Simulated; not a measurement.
The radon ion Rn+, 85 electrons, occupied as [Hg] 6p(up 2.5, down 2.5) (fractional occupations, a model configuration). Method: scalar-relativistic Kohn-Sham, PBE, spin-polarised, spherical densities, finite nucleus; Fermi nuclear charge, rms radius 5.6915 fm; computed with a radial shooting solver on a logarithmic mesh with Libxc functionals.

Unscreened Slater integrals over Kohn-Sham orbitals (eV). They are taken over the spin-up orbitals.

\begin{tabular}{lr}
integral & value \\ \hline
F0(6p,6p) & 10.452 \\
F2(6p,6p) & 5.6729 \\
F0(6p,6s) & 11.575 \\
G1(6p,6s) & 7.1138 \\
F0(6p,5d) & 12.899 \\
F2(6p,5d) & 4.0599 \\
G1(6p,5d) & 1.3539 \\
G3(6p,5d) & 1.2138 \\
F0(6p,5p) & 13.199 \\
F2(6p,5p) & 3.2643 \\
G0(6p,5p) & 0.54290 \\
G2(6p,5p) & 0.74084 \\
F0(6s,6s) & 13.330 \\
F0(6s,5d) & 15.790 \\
G2(6s,5d) & 2.9674 \\
F0(6s,5p) & 16.335 \\
G1(6s,5p) & 1.3142 \\
F0(5d,5d) & 22.804 \\
F2(5d,5d) & 12.040 \\
F4(5d,5d) & 8.1243 \\
F0(5d,5p) & 24.982 \\
F2(5d,5p) & 12.883 \\
G1(5d,5p) & 15.896 \\
G3(5d,5p) & 9.9658 \\
F0(5p,5p) & 28.076 \\
F2(5p,5p) & 15.172 \\
\end{tabular}

Derived for the open shells (J is the average intra-shell exchange parameter used in DFT+U). 6p: J = F2/5 = 1.135 eV.

Cost: the calculation behind this took 0.31 s (wall time) on one thread (processor not recorded).
